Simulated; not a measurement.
Species: U LXXXVIII. Configuration: [He] 2s2 2p1. Calculated with a radial shooting solver on a logarithmic mesh with Libxc functionals: Dirac Kohn-Sham, exchange-only PBE, spin-unpolarised, spherical densities, finite nucleus; open shells fill j = l - 1/2 first; Fermi nuclear charge, rms radius 5.8571 fm.

Normalised radial functions P(r) = r R(r) (large component), r in bohr:

```
   r/bohr * 1s1/2, o 2s1/2 (the largest magnitude, 7, reaches the edge; | marks zero, & curves that meet)
0.0009576                             |   o      *
 0.001151                             |    o      *
 0.001384                             |     o      *
 0.001663                             |     o        *
 0.002015                             |      o         *
 0.002422                             |       o          *
 0.002911                             |       o           *
   0.0035                             |        o            *
  0.00424                             |        o              *
 0.005097                             |        o               *
 0.006127                             |        o                *
 0.007364                             |        o                 *
 0.008923                             |       o                  *
  0.01073                             |     o                   *
  0.01289                             |   o                    *
   0.0155                             |o                    *
  0.01878                           o |                  *
  0.02257                       o     |              *
  0.02713                   o         |           *
  0.03261                o            |       *
   0.0392             o               |    *
   0.0475            o                |  *
  0.05709             o               |*
  0.06862                o            |*
  0.08249                   o         *
  0.09995                       o     *
   0.1201                          o  *
   0.1444                           o *
   0.1736                            o*
```

1s1/2: eigenvalue -127404 eV, 0 radial nodes, <r> = 0.0136 bohr, 90 % of the charge inside 0.0252 bohr. 2s1/2: eigenvalue -31833 eV, 1 radial node at r = 0.0166 bohr, <r> = 0.0547 bohr, 90 % of the charge inside 0.0863 bohr.

Run time: the run behind this needed 0.03 s of wall time on one thread (processor not recorded).
